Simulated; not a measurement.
Ionisation ladder of polonium, from Po I to Po III. Each ion is in the ground configuration listed by NIST, and IE = E(next ion) - E(this ion). Method: scalar-relativistic Kohn-Sham, SCAN, spin-polarised, spherical densities, finite nucleus; open shells are filled with parallel spins first (spin-orbit coupling, left out, can overturn this in heavy ions); meta-GGA in the generalised Kohn-Sham scheme; Fermi nuclear charge, rms radius 5.5628 fm; computed with a radial shooting solver on a logarithmic mesh with Libxc functionals.

species  configuration  E (hartree)  IE, Delta-SCF (eV)  -e(HOMO) (eV)     HOMO  <r> HOMO (bohr)  IE, NIST (eV)       kind  error (eV)
Po I          [Hg] 6p4  -22188.8806               8.176          5.005  6p down             2.83          8.418       exp.      -0.242
Po II         [Hg] 6p3  -22188.5801              18.223         14.270    6p up             2.58             19  semi-emp.      -1.077
Po III        [Hg] 6p2  -22187.9104              26.353         22.283    6p up             2.45             27  semi-emp.      -0.947

Reference values: NIST Atomic Spectra Database (exp. = measured, semi-emp. = semi-empirical, theory = theoretical value adopted there). Errors are taken from the NIST values before rounding. The ionisation energy per charge of the ion left behind rises most, in proportion, at Po II ([Hg] 6p3), from 8.176 to 9.111 eV. Against the entries that are not theoretical the mean signed error is -4.0 % and the largest -5.6 %. Open shells are spherical and high-spin; term and fine-structure splittings are not resolved. Spin-orbit splitting is averaged out at the scalar-relativistic level.

Cost: 4 timed runs behind this took 0.28 to 3.8 s of wall time each, on one thread (processor not recorded).
